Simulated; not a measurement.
The gradient vanishes at this geometry of SiF2(OH)2.

```xyz
7

Si     0.1217     0.1217     0.0000
F      1.3928     0.2158    -0.9386
F      0.2158     1.3928     0.9386
O     -1.2547     0.1492    -0.8339
H     -1.6189     0.9943    -1.0979
O      0.1492    -1.2547     0.8339
H      0.9943    -1.6189     1.0979
```
Charge 0, spin multiplicity 1.

**Question.** A frequency calculation with PBE0/def2-TZVP, restricted follows. What does it show?

**Answer.** Minimum. Modes (cm⁻¹): 135, 192, 255, 308, 367, 376, 382, 776, 784, 840, 956, 1005, 1057, 3942, 3943. Another start of this set ends 0.010 eV lower at this level (tetrahedral; that end against this one: another conformation, H–O–Si–O torsions 38/166° against 155°; C1).
